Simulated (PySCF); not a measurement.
ClZn, charge +1, quintet, geometry from GFN2-xTB of the parent state (such geometries of metal compounds can be far from the true shape) (a higher spin typed on purpose: for a closed-shell molecule this is an excited state); PBE/aug-cc-pVDZ (PySCF).

PySCF was given this input:
```python
from pyscf import gto, scf, dft

mol = gto.Mole()
mol.atom = '''
    Zn   -0.000000   -0.000000   -0.732351
    Cl    0.000000    0.000000    1.292384
'''
mol.basis = 'aug-cc-pvdz'
mol.charge = 1
mol.spin = 4
mol.verbose = 4
mol.build()

mf = dft.UKS(mol)
mf.xc = 'pbe'
mf.kernel()
mf.analyze()
```

It wrote (shortened):

```
PySCF version 2.14.0

[INPUT] verbose = 4
[INPUT] num. atoms = 2
[INPUT] num. electrons = 46
[INPUT] charge = 1
[INPUT] spin (= nelec alpha-beta = 2S) = 4
[INPUT] symmetry False subgroup None
[INPUT] Mole.unit = angstrom
[INPUT] Symbol           X                Y                Z      unit          X                Y                Z       unit  Magmom
[...]
nuclear repulsion = 133.291703639834
number of shells = 19
number of NR pGTOs = 188
number of NR cGTOs = 86
basis = aug-cc-pvdz
ecp = {}

******** <class 'pyscf.dft.uks.UKS'> ********
method = UKS
initial guess = minao
damping factor = 0
level_shift factor = 0
DIIS = <class 'pyscf.scf.diis.CDIIS'>
diis_start_cycle = 1
diis_space = 8
diis_damp = 0
SCF conv_tol = 1e-09
SCF conv_tol_grad = None
SCF max_cycles = 50
direct_scf = True
direct_scf_tol = 1e-13
number electrons alpha = 25  beta = 21
XC library pyscf.dft.libxc version 7.1.2
    S. Lehtola, C. Steigemann, M. J. T. Oliveira, and M. A. L. Marques,  SoftwareX 7, 1–5 (2018)
XC functionals = pbe
    J. P. Perdew, K. Burke, and M. Ernzerhof,  Phys. Rev. Lett. 77, 3865 (1996)
    J. P. Perdew, K. Burke, and M. Ernzerhof,  Phys. Rev. Lett. 78, 1396 (1997)
    J. P. Perdew, K. Burke, and M. Ernzerhof,  Phys. Rev. Lett. 77, 3865 (1996)
    J. P. Perdew, K. Burke, and M. Ernzerhof,  Phys. Rev. Lett. 78, 1396 (1997)
radial grids:
    Treutler-Ahlrichs [JCP 102, 346 (1995); DOI:10.1063/1.469408] (M4) radial grids

becke partition: Becke, JCP 88, 2547 (1988); DOI:10.1063/1.454033
pruning grids: <function nwchem_prune>
grids dens level: 3
symmetrized grids: False
atomic radii adjust function: <function treutler_atomic_radii_adjust>
small_rho_cutoff = 0
Set gradient conv threshold to 3.16228e-05
tot grids = 39520
init E= -2238.95503194125

cycle= 1 E= -2236.90168670176  delta_E= 2.05  |g|=  2.4  |ddm|= 1.84

cycle= 2 E= -2231.30787330164  delta_E= 5.59  |g|= 5.26  |ddm|= 9.98

cycle= 3 E= -2238.02163065541  delta_E= -6.71  |g|= 1.45  |ddm|= 9.25

cycle= 4 E= -2238.25419701251  delta_E= -0.233  |g|= 0.633  |ddm|= 1.19

cycle= 5 E= -2238.4013975686  delta_E= -0.147  |g|= 0.313  |ddm|= 0.85

cycle= 6 E= -2238.43380172597  delta_E= -0.0324  |g|= 0.102  |ddm|= 0.305

cycle= 7 E= -2238.43584315688  delta_E= -0.00204  |g|= 0.0439  |ddm|= 0.0521

cycle= 8 E= -2238.43642489724  delta_E= -0.000582  |g|= 0.00821  |ddm|= 0.0287

cycle= 9 E= -2238.43644029913  delta_E= -1.54e-05  |g|= 0.000867  |ddm|= 0.00464

cycle= 10 E= -2238.43644054744  delta_E= -2.48e-07  |g|= 0.000481  |ddm|= 0.00116

cycle= 11 E= -2238.43644061071  delta_E= -6.33e-08  |g|= 2.48e-05  |ddm|= 0.000336

cycle= 12 E= -2238.43644061089  delta_E= -1.87e-10  |g|= 6.67e-06  |ddm|= 4.31e-05

Extra cycle  E= -2238.43644060997  delta_E= 9.3e-10  |g|= 5.95e-05  |ddm|= 4.75e-05
converged SCF energy = -2238.43644060997  <S^2> = 6.0028302  2S+1 = 5.0011319
**** SCF Summaries ****
Total Energy =                       -2238.436440609965302
Nuclear Repulsion Energy =             133.291703639834367
One-electron Energy =                -3365.575447155355505
Two-electron Energy =                  993.847302905555580
Two-electron Coulomb Energy =         1092.348763694631316
DFT Exchange-Correlation Energy =      -98.501460789075736
**** MO energy ****
                             alpha | beta                alpha | beta
[...]
To work with the spin densities directly, `use mulliken_meta_spin()` only printing them here.

 ** Mulliken spin pop alpha/beta on meta-lowdin orthogonal AOs **
 ** Mulliken Spin Density (per AO)  **
spin_pop of  0 Zn 1s        0.00000
spin_pop of  0 Zn 2s        0.00001
spin_pop of  0 Zn 3s        0.00007
spin_pop of  0 Zn 4s        0.88878
spin_pop of  0 Zn 5s        0.00810
spin_pop of  0 Zn 6s        0.00042
spin_pop of  0 Zn 7s        0.00010
spin_pop of  0 Zn 2px      -0.00000
spin_pop of  0 Zn 2py       0.00000
spin_pop of  0 Zn 2pz      -0.00000
spin_pop of  0 Zn 3px      -0.00000
spin_pop of  0 Zn 3py      -0.00000
spin_pop of  0 Zn 3pz       0.00000
spin_pop of  0 Zn 4px       0.06956
spin_pop of  0 Zn 4py       0.65859
spin_pop of  0 Zn 4pz       0.00168
spin_pop of  0 Zn 5px       0.00251
spin_pop of  0 Zn 5py       0.01987
spin_pop of  0 Zn 5pz       0.00141
spin_pop of  0 Zn 6px       0.00042
spin_pop of  0 Zn 6py       0.00308
spin_pop of  0 Zn 6pz      -0.00001
spin_pop of  0 Zn 7px       0.00022
spin_pop of  0 Zn 7py       0.00202
spin_pop of  0 Zn 7pz       0.00001
spin_pop of  0 Zn 3dxy     -0.00024
spin_pop of  0 Zn 3dyz      0.13351
spin_pop of  0 Zn 3dz^2     0.00240
spin_pop of  0 Zn 3dxz      0.13430
spin_pop of  0 Zn 3dx2-y2   -0.00013
spin_pop of  0 Zn 4dxy     -0.00009
spin_pop of  0 Zn 4dyz      0.00053
spin_pop of  0 Zn 4dz^2    -0.00011
spin_pop of  0 Zn 4dxz      0.00007
spin_pop of  0 Zn 4dx2-y2   -0.00009
spin_pop of  0 Zn 5dxy      0.00040
spin_pop of  0 Zn 5dyz      0.00061
spin_pop of  0 Zn 5dz^2     0.00063
spin_pop of  0 Zn 5dxz      0.00034
spin_pop of  0 Zn 5dx2-y2    0.00040
spin_pop of  0 Zn 6dxy      0.00001
spin_pop of  0 Zn 6dyz      0.00267
spin_pop of  0 Zn 6dz^2    -0.00001
spin_pop of  0 Zn 6dxz      0.00111
spin_pop of  0 Zn 6dx2-y2    0.00001
spin_pop of  0 Zn 4f-3     -0.00000
spin_pop of  0 Zn 4f-2     -0.00001
spin_pop of  0 Zn 4f-1     -0.00002
spin_pop of  0 Zn 4f+0     -0.00006
spin_pop of  0 Zn 4f+1     -0.00003
spin_pop of  0 Zn 4f+2     -0.00001
spin_pop of  0 Zn 4f+3     -0.00000
spin_pop of  0 Zn 5f-3     -0.00000
spin_pop of  0 Zn 5f-2     -0.00001
spin_pop of  0 Zn 5f-1     -0.00006
spin_pop of  0 Zn 5f+0     -0.00002
spin_pop of  0 Zn 5f+1     -0.00006
spin_pop of  0 Zn 5f+2     -0.00001
spin_pop of  0 Zn 5f+3     -0.00000
spin_pop of  1 Cl 1s        0.00000
spin_pop of  1 Cl 2s       -0.00001
spin_pop of  1 Cl 3s        0.02378
spin_pop of  1 Cl 4s        0.00382
spin_pop of  1 Cl 5s        0.00014
spin_pop of  1 Cl 2px       0.00004
spin_pop of  1 Cl 2py       0.00004
spin_pop of  1 Cl 2pz       0.00000
spin_pop of  1 Cl 3px       0.85539
spin_pop of  1 Cl 3py       0.85621
spin_pop of  1 Cl 3pz       0.06433
spin_pop of  1 Cl 4px       0.01395
spin_pop of  1 Cl 4py       0.06307
spin_pop of  1 Cl 4pz       0.00138
spin_pop of  1 Cl 5px       0.00100
spin_pop of  1 Cl 5py       0.00943
spin_pop of  1 Cl 5pz      -0.00002
spin_pop of  1 Cl 3dxy      0.00003
spin_pop of  1 Cl 3dyz      0.08883
spin_pop of  1 Cl 3dz^2     0.00234
spin_pop of  1 Cl 3dxz      0.00980
spin_pop of  1 Cl 3dx2-y2    0.00003
spin_pop of  1 Cl 4dxy      0.00001
spin_pop of  1 Cl 4dyz      0.06580
spin_pop of  1 Cl 4dz^2     0.00052
spin_pop of  1 Cl 4dxz      0.00719
spin_pop of  1 Cl 4dx2-y2    0.00001
 ** Mulliken Spin Density (per atom)  **
spin density of  0 Zn =      1.93287
spin density of  1 Cl =      2.06713
 ** Mulliken pop alpha/beta on meta-lowdin orthogonal AOs **
 ** Mulliken pop       alpha | beta **
In total            25.00000 | 21.00000
 ** Mulliken atomic charges   ( Nelec_alpha | Nelec_beta ) **
charge of  0Zn =      0.41746  (    15.75770     13.82484 )
charge of  1Cl =      0.58254  (     9.24230      7.17516 )

WARN: System has nonzero charge 1; the dipole moment is origin-dependent.
Location of origin: [0. 0. 0.]

Dipole moment(X, Y, Z, Debye): -0.00000, -0.00000,  4.67310
```
